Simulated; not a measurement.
`C[S][GeH3]` + `C1=CN1` → `[GeH3][N]1C=C1` + CH₃SH at 500 K and 1 bar (ligand exchange at a Ge–S bond).

Isolated molecules relaxed with PBE0-D4/def2-TZVP; ΔE leaves out vibrations. CCSD(T)/CBS adds triple-zeta CCSD(T) − MP2 to the extrapolated MP2 energy (def2 sets, frozen cores). This one scheme is used for every species. For Ge outer-core shells are correlated without core-valence functions, which leaves a few kJ/mol of doubt a bond. Scalar relativity is left out up to krypton.

| species | CCSD(T)/CBS energy (Eh) | H − E (kJ/mol) | S (J/(mol·K)) |
| --- | --- | --- | --- |
| `C[S][GeH3]` | -2515.55711 | 202.3 | 377.6 |
| `C1=CN1` | -132.46664 | 139.6 | 280.9 |
| `[GeH3][N]1C=C1` | -2209.77329 | 188.0 | 379.6 |
| CH₃SH | -438.22835 | 145.1 | 283.7 |

H − E and S are ideal-gas, rigid-rotor, harmonic terms from PBE0-D4/def2-TZVP. 1 Eh = 2625.50 kJ/mol, R = 8.31446 J/(mol·K).

**Question.** By hand: ΔE, ΔH, ΔS and ΔG.

**Answer.** ΔE = (-2209.77329) + (-438.22835) − (-2515.55711) − (-132.46664) = 0.02211 Eh = 58.0 kJ/mol. Δ(H − E) = 188.0 + 145.1 − 202.3 − 139.6 = -8.8, so ΔH = 49.2 kJ/mol. ΔS = 379.6 + 283.7 − 377.6 − 280.9 = 4.8 J/(mol·K). ΔG = 49.2 − 500 × (4.8)/1000 = 46.8 kJ/mol.

**Question.** By hand: the equilibrium constant, and the temperature at which ΔG would vanish if ΔH and ΔS stayed fixed.

**Answer.** log₁₀ K = −ΔG/(RT ln 10) = -4.9. ΔG = 0 at ΔH/ΔS = 10250 K, far beyond where these terms or the molecules hold.

The number of gas molecules stays the same, so ΔS is small and ΔH decides. A doubt of 5 kJ/mol in ΔE shifts log₁₀ K by 0.5 here. These are equilibria of isolated gas molecules and say nothing of rates. Largest T1 diagnostic: 0.013 (customary marks: 0.02 for closed shells, 0.045 for open ones).

Wall times of runs on species here (6 to 9 atoms): PBE0-D4/def2-TZVP relaxation (4 runs), 2.7 to 22 s each; PBE0-D4/def2-TZVP vibrational analysis (4 runs), 7.5 s to 2.4 min each. They ran on 2 to 4 threads of Arm Neoverse V2 or Intel Xeon 6975P-C (where recorded). Some hosts were shared with other jobs. The program was a development build.
